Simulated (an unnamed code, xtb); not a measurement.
Isomers of CH2OSbSi in order of energy

6 gas-phase structures of CH2OSbSi, found in a search over its isomers (lower ones may exist). Each was relaxed with GFN2-xTB; where two conformers were screened, the lower at r2SCAN-D4/def2-SVP is listed:

A. `O=[SiH][CH]=[Sb]`, a doublet
B. a doublet given by its coordinates
C. a doublet given by its coordinates
D. `O=[Si]1[CH2][Sb]1`, a doublet
E. `[CH]1=[Sb][SiH]O1`, a doublet
F. `[CH2]=[Sb][Si]=O`, a doublet

B (Å):

```xyz
6

C    -2.5062   -0.1313   -1.0401
O    -1.9759   -0.8727    1.3633
Sb   -3.8708   -0.5540    0.6298
Si   -0.9820   -0.5562    0.1091
H    -2.5680    0.9002   -1.3858
H    -2.6605   -0.7925   -1.8923
```

Close contacts (Å): C1–Sb3 2.20, C1–Si4 1.96, O2–Sb3 2.06, O2–Si4 1.63, C1–H5 1.09, C1–H6 1.09.

C (Å):

```xyz
6

C    -1.9689   -0.6359   -0.2291
O    -2.9771   -0.0968    0.5745
Sb   -2.5595   -0.0639   -2.2647
Si   -4.1300    0.7005   -0.2815
H    -1.0028   -0.2187    0.0630
H    -1.9260   -1.7180   -0.0892
```

Close contacts (Å): C1–O2 1.40, C1–Sb3 2.20, O2–Si4 1.64, Sb3–Si4 2.64, C1–H5 1.09, C1–H6 1.09.

Problem. Estimate their order in r2SCAN-D4/def2-SVP energy at these geometries, lowest first.

Solution. Calculated order at r2SCAN-D4/def2-SVP: B (0.0), D (6.8), C (9.3), A (17.4), F (24.9), E (28.7) kcal/mol.

Energies above the lowest of each column, in kcal/mol; the last columns are at PBE0-D3(BJ)/def2-SVP geometries and were run for some of them only (a dash: not run or not comparable):

```csv
structure,GFN2-xTB,HF/STO-3G,r2SCAN-D4/def2-SVP,PBE0-D3(BJ)/def2-SVP,CCSD(T)/def2-SVP
B,2.1,2.0,0.0,0.0,0.0
D,4.3,49.1,6.8,10.2,12.3
C,0.0,0.0,9.3,7.5,10.8
A,1.3,35.6,17.4,22.3,–
F,9.7,32.5,24.9,–,–
E,23.8,29.5,28.7,–,–
```

CCSD(T)/def2-SVP puts B lowest of those it was run on; GFN2-xTB picks C, HF/STO-3G picks C. CCSD(T)/def2-SVP orders those it was run on as B (0.0), C (10.8), D (12.3) kcal/mol. Some further structures that were screened fall inside this span and aren't listed. Flexible structures stand in one conformer each, not always the lowest. Frequencies (PBE0-D3(BJ)/def2-SVP) were run for B, C, D alone. Open shells are spin-unrestricted, some with notable spin contamination. Atoms past krypton carry core potentials in the def2 sets, without spin–orbit terms.

Over these structures GFN2-xTB departs from r2SCAN-D4/def2-SVP by 5.9 kcal/mol on average once a common shift is removed. The r2SCAN-D4/def2-SVP energy: about 6.8 s on a shared host (unnamed code).

Hardware used for the timed run behind this: one thread of Arm Neoverse V2. The machine was shared with other jobs. The unnamed code was a development build.
